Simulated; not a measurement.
The numbers below are computed, except where a source is named.
Species: the hassium ion Hs+. Configuration: [Rn] 5f14 6d5 7s2. Code: a radial shooting solver on a logarithmic mesh with Libxc functionals. Model: scalar-relativistic Kohn-Sham, PBE, spin-polarised, spherical densities, finite nucleus; open shells are filled with parallel spins first (spin-orbit coupling, left out, can overturn this in heavy ions); Fermi nuclear charge, rms radius 5.97 fm (estimated from 0.836 A^(1/3) + 0.57 fm).

Normalised radial functions P(r) = r R(r), r in bohr:

r           6p up  6p down
0.001187   0.0063   0.0064
0.001382   0.0079   0.0081
0.001622   0.0101   0.0103
0.001888   0.0127   0.0129
0.002216   0.0161   0.0164
0.002579   0.0202   0.0206
0.003027   0.0256   0.0260
0.003524   0.0318   0.0324
0.004135   0.0400   0.0407
0.004814   0.0494   0.0503
0.005649   0.0614   0.0625
0.006576   0.0749   0.0762
0.007717   0.0916   0.0932
0.008984   0.1096   0.1115
0.01054    0.1306   0.1329
0.01227    0.1518   0.1544
0.0144     0.1740   0.1770
0.01677    0.1930   0.1963
0.01968    0.2078   0.2114
0.02291    0.2132   0.2169
0.02688    0.2051   0.2086
0.0313     0.1798   0.1828
0.03673    0.1308   0.1330
0.04275    0.0620   0.0631
0.05017   -0.0302  -0.0307
0.05841   -0.1269  -0.1291
0.06854   -0.2202  -0.2240
0.0798    -0.2779  -0.2827
0.09364   -0.2806  -0.2854
0.109     -0.2112  -0.2148
0.1279    -0.0637  -0.0647
0.1489     0.1196   0.1218
0.1748     0.3002   0.3054
0.2035     0.3925   0.3993
0.2388     0.3478   0.3536
0.278      0.1591   0.1614
0.3262    -0.1397  -0.1426
0.3797    -0.4144  -0.4219
0.4456    -0.5660  -0.5755
0.5188    -0.4982  -0.5056
0.6088    -0.2036  -0.2048
0.7087     0.2049   0.2113
0.8317     0.6343   0.6472
0.9682     0.9283   0.9426
1.136      1.0538   1.0628
1.323      1.0016   1.0012
1.552      0.8204   0.8109
1.807      0.5981   0.5851
2.121      0.3762   0.3652
2.469      0.2127   0.2061
2.897      0.1006   0.0980
3.373      0.0423   0.0416
3.958      0.0141   0.0141
4.608      0.0041   0.0042
5.407      0.0009   0.0009
6.295      0.0002   0.0002
7.387      0.0000   0.0000
8.6        0.0000   0.0000

6p up: eigenvalue -57.769 eV, 4 radial nodes at r = 0.0478, 0.135, 0.304, 0.659 bohr, <r> = 1.29 bohr, 90 % of the charge inside 1.86 bohr. 6p down: eigenvalue -55.460 eV, 4 radial nodes at r = 0.0478, 0.135, 0.304, 0.658 bohr, <r> = 1.28 bohr, 90 % of the charge inside 1.84 bohr.

Time and hardware: the calculation behind this took 0.38 s (wall time) on one thread (processor not recorded).
